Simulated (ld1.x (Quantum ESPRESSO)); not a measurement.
# Before and after: TM potential for Rn

ld1.x (Quantum ESPRESSO) 7.5 input, shortened:

```
&input
   title='Rn', zed=86., rel=2, dft='PBE', iswitch=3,
   config='[Xe] 4f14 5d10 6s2 6p6', rel_dist='average'
 /
 &inputp
   pseudotype=2, tm=.true., lloc=0,
   nlcc=.true., new_core_ps=.true., rcore=1.20
 /
3
6P  2  1   6.00   0.00  1.70  1.70  0.0
5D  3  2  10.00   0.00  1.20  1.20  0.0
6S  1  0   2.00   0.00  1.75  1.75  0.0
 &test
   configts(1)='5d10 6s2 6p6'
 /
```

Open shells are filled in proportion to 2j + 1 (rel_dist='average').

Change: functional LDA (PZ).

Cutoffs: the cutoffs (Ry, on a coarse ladder) from which the occupation-weighted sum of valence levels, in a spherical-Bessel basis at the reference potential, stays within 10 and 1 mRy of its value at 400 Ry; they do not see the model core or the augmentation charge, which bear on the density cutoff. Errors are all-electron minus pseudo energies relative to the spin-unpolarised reference configuration.

**Question.** How do hardness, ghosts and transferability respond?

**Answer.** The potential gets neither clearly harder nor softer (110 Ry and 160 Ry → 110 Ry and 160 Ry); the number of tests with a reliable result goes from 6 to 7; the errors of the 6 common tests hardly move; neither file shows a bound ghost.

| quantity | base | changed |
| --- | --- | --- |
| cutoff, loose | 110 Ry | 110 Ry |
| cutoff, tight | 160 Ry | 160 Ry |
| bound ghosts | none | none |
| tests with a reliable result | 6 of 7 | 7 of 7 |
| error for 5d10 6s2 6p4, meV [ΔE 32.66 → 33.11 eV] | +17 | +17 |
| error for 5d10 6s2 6p3, meV [ΔE 62.66 → 63.41 eV] | +40 | +41 |
| error for 5d10 6s2 6p2, meV [ΔE 102.59 → 103.70 eV] | +67 | +72 |
| error for 5d10 6s2 6p5.5, meV [ΔE 4.97 → 5.07 eV] | +0.7 | +0.7 |
| error for 5d10 6s1 6p6, meV [ΔE 26.55 → 26.85 eV] | +8.9 | +10 |
| error for 5d9 6s2 6p6, meV [ΔE 52.92 → 53.08 eV] | -145 | -126 |
| s: phases at 1.90 bohr within 0.05 rad from the reference energy up to (Ry; the scan ends near 5) | 4.9 | 4.9 |
| p1/2: phases at 1.90 bohr within 0.05 rad from the reference energy up to (Ry; the scan ends near 5) | to the end of the scan | to the end of the scan |
| p3/2: phases at 1.90 bohr within 0.05 rad from the reference energy up to (Ry; the scan ends near 5) | 1.1 | 1.2 |
| d3/2: phases at 1.90 bohr within 0.05 rad from the reference energy up to (Ry; the scan ends near 5) | 0.4 | 0.4 |
| d5/2: phases at 1.90 bohr within 0.05 rad from the reference energy up to (Ry; the scan ends near 5) | 0.8 | 0.7 |

Run times: of two timed runs behind this, the shorter took 1.7 s of wall time and the longer 1.8 s, on one thread (processor not recorded).
